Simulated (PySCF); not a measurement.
Ligand exchange on a metal centre used in film growth or etching (Zn CH3-OCH3). Gas-phase values, no solvent. One relaxed conformer stands for each flexible species; it need not be the lowest.

The charge on the central atom (meta-Löwdin) from two functionals at the same geometries (PBE-D3(BJ)/def2-SVP), both in PySCF: PBE-D3(BJ)/def2-TZVP and B3LYP-D3(BJ)/def2-TZVP. B3LYP has the VWN-RPA correlation part, as in Gaussian. 

```tsv
species	B3LYP-D3(BJ)/def2-TZVP (e)
0 of 2 CH3 replaced by OCH3 ([Zn(CH3)2])	1.04
1 of 2 CH3 replaced by OCH3 ([Zn(CH3)(OCH3)])	1.14
2 of 2 CH3 replaced by OCH3 ([Zn(OCH3)2])	1.29
```

What does PBE-D3(BJ)/def2-TZVP give for each?


- 0 of 2 CH3 replaced by OCH3 ([Zn(CH3)2]): 1.01
- 1 of 2 CH3 replaced by OCH3 ([Zn(CH3)(OCH3)]): 1.10
- 2 of 2 CH3 replaced by OCH3 ([Zn(OCH3)2]): 1.23
Over these rows, drawn at random from the members with no instability flagged (it was tested for open shells, ions and some series alone), PBE minus B3LYP-D3(BJ): mean -0.04 e, from -0.06 e to -0.03 e.
